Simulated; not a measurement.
Basis-set extrapolation for C$_{2}$H$_{6}$BNOS (PBE0-D4/def2-TZVP geometry, frozen core). Multiplicity 1, RHF reference.

```
                      def2-TZVPP   def2-QZVPP
                 HF  -630.899742  -630.921833
    MP2 correlation    -1.051147    -1.128239
CCSD(T) correlation    -1.141964      not run
```

Energies in hartree. Use E(X) = E(∞) + A·exp(−7.88·√X) for Hartree–Fock and E(X) = E(∞) + B·X^(−2.97) for correlation, with X = 3 and 4, and add CCSD(T) minus MP2 of the smaller set to the MP2 limit.

What is the CCSD(T) energy at the basis-set limit?

HF limit: -630.921833 + (-0.022091) × 0.13774 = -630.92488. MP2 limit: -1.128239 + (-0.077092) × 0.74074 = -1.18534. Higher-order term: -1.141964 − (-1.051147) = -0.09082. Total: -632.20104 hartree, 4.34 eV below CCSD(T)/def2-TZVPP.

Wall-clock times of runs on this molecule (12 atoms): PBE0-D4/def2-TZVPP single point, 3 s; CCSD(T)/def2-TZVPP single point, 3.9 min. They ran on 4 threads of Arm Neoverse V2. The hosts were shared, so the times are rough. The program was a development build.
